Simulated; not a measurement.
Input (B2GP-PLYP/def2-TZVPD):

Input:
```yaml
crystal:
  periodic: [false, false, false]
  atoms:
    - {symbol: Ta, position_ang: [0.02997588, -0.02547137, 0.03885916]}
    - {symbol: F, position_ang: [1.79808358, -0.25356820, -0.55367668]}
    - {symbol: F, position_ang: [-1.03642662, -0.39363364, 1.54104889]}
    - {symbol: F, position_ang: [-1.00479466, 0.85380294, -1.30256319]}
basis:
  gaussian:
    orbitals: def2-TZVPD
hamiltonian:
  xc: {name: B2GP-PLYP}
magnetization: {spin_polarized: true, initial_magnetization: 2}
correlation: {electrons: outside_noble_gas}
```

End of the output:

```
integrals: 0.22 GiB planned
1152 factors; integrals over basis functions are off by at most 6.6e-4 eV
mean field: 0.95 GiB planned
mean field evaluation 1: about -9682.3716 eV, gradient 4.2e1 eV
mean field evaluation 2: about -9682.4509 eV, gradient 4.2e1 eV
mean field evaluation 4: about -9688.4284 eV, gradient 2.1e0 eV
mean field evaluation 8: about -9688.5421 eV, gradient 7.0e-1 eV
mean field evaluation 16: about -9688.5503 eV, gradient 2.6e-3 eV
mean field evaluation 32: about -9688.5503 eV, gradient 5.0e-6 eV
mean field -9688.55032232 eV, -356.0476572098 hartree, gradient 5.0e-6 eV, S^2 2.003514; 2 other end points of the search recorded, 0 dependent functions left out
7 core orbitals not correlated
reference -9688.55044654 eV, -356.0476617751 hartree; 14, 12 occupied and 142, 144 virtual orbitals, 1152 factors
second order -27.29104211 eV of doubles, -0.00000000 eV of singles
Total energy: -9698.37522170 eV, -356.4087156028 hartree
```

This is an excited triplet: at this geometry the singlet lies 0.33 eV lower at RI-MP2/CBS(def2-TZVPPD,def2-QZVPPD)+[CCSD(T)-MP2]/def2-SVPD.
